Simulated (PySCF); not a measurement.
This PySCF input asks for the NMR shieldings of `CSc1cc[n+]([GaH3-])cc1`, C6H10GaNS; the geometry comes from PBE0-D3(BJ)/def2-SVP.

```python
import basis_set_exchange as bse
import numpy as np
from pyscf import gto, dft
from pyscf.prop import nmr

atoms = """
C     3.458935   -0.703307   -0.680259
S     2.995561    0.447704    0.642699
C     1.224620    0.347115    0.498059
C     0.526993    1.197903   -0.363327
C    -0.856834    1.097962   -0.430659
N    -1.542439    0.218235    0.304782
Ga   -3.652116    0.057556    0.089826
C    -0.887738   -0.590429    1.142451
C     0.495478   -0.559226    1.271908
H     3.082032   -1.715498   -0.477773
H     3.097681   -0.354102   -1.657697
H     4.557626   -0.725480   -0.691953
H     1.059920    1.932852   -0.968753
H    -1.449582    1.743233   -1.084849
H    -3.718105   -1.030983   -1.059787
H    -3.997884   -0.423311    1.559449
H    -3.955612    1.558302   -0.318780
H    -1.504557   -1.277520    1.728324
H     1.003233   -1.227558    1.969250
"""
names = dict.fromkeys(["C", "S", "N", "Ga", "H"], "pcSseg-1")
basis = {el: gto.basis.parse(bse.get_basis(n, elements=[el], fmt="nwchem")) for el, n in names.items()}
mol = gto.M(atom=atoms, basis=basis, charge=0, verbose=0)
mf = dft.RKS(mol, xc="B3LYP")
mf.grids.level = 2
mf.grids.alignment = dft.numint.BLKSIZE   # the property module wants whole blocks of grid points
mf.conv_tol = 1e-9
mf.kernel()

calc = nmr.RKS(mf)   # GIAO
C = mf.mo_coeff
Co = C[:, mf.mo_occ > 0]
resp = mf.gen_response(singlet=True, hermi=2)
def vind(x):   # induced exchange potential for any number of trial vectors
    d = np.einsum("pi,xij,qj->xpq", C, 2 * x.reshape(-1, C.shape[1], Co.shape[1]), Co, optimize=True)
    return np.einsum("xpq,pi,qj->xij", resp(d - d.transpose(0, 2, 1)), C, Co, optimize=True).ravel()
mo1, _ = nmr.rhf.solve_mo1(calc, with_cphf=vind)
sigma = calc.kernel(mo1)
for i, s in enumerate(sigma):   # ppm
    print("%2d %-2s %9.2f" % (i, mol.atom_pure_symbol(i), np.trace(s) / 3))
```

**Question.** Give the expected output.

**Answer.** 
```
 0 C     150.13
 1 S     455.85
 2 C      16.03
 3 C      40.09
 4 C      23.80
 5 N     -43.71
 6 Ga   1467.96
 7 C      23.72
 8 C      40.17
 9 H      29.03
10 H      29.03
11 H      29.17
12 H      23.75
13 H      22.65
14 H      26.72
15 H      26.68
16 H      26.68
17 H      22.66
18 H      23.74
```

These numbers come from an equivalent density-fitted implementation of the same equations, which agrees with the script to about 0.01 ppm for H and up to a few tenths of a ppm for heavy atoms, so last digits may differ.

**Question.** Turn these shieldings into chemical shifts. δ = σ(ref) − σ, references computed at the same level: TMS for ¹³C (σref 179.24) and ¹H (σref 31.38); ³³S (σref 485.41) vs CS2; ¹⁵N (σref 263.54) vs NH3; GaH4- for ⁷¹Ga (σref 1691.10).

**Answer.** Averaging equivalent atoms: C 2: 163.2; C 4/7: 155.5; C 3/8: 139.1; C 0: 29.1; S 1: 30; N 5: 307.2; Ga 6: 223; H 13/17: 8.73; H 12/18: 7.64; H 14/15/16: 4.69; H 9/10/11: 2.31 ppm. Experimental scales use liquid or dissolved standards, which lie at an offset from isolated NH3 (liquid NH3: subtract about 20 ppm). Unscaled 15N shifts of sp2 nitrogen come out 20 to 40 ppm too high even then.

Relativistic effects, spin–orbit coupling among them, are left out; they matter for Ga and for the light atoms bonded to it.

Size and cost of the density-fitted run: 234 basis functions, 54 s wall time on 1 thread of an Arm Neoverse V1, shared host; peak memory 1.1 GiB.
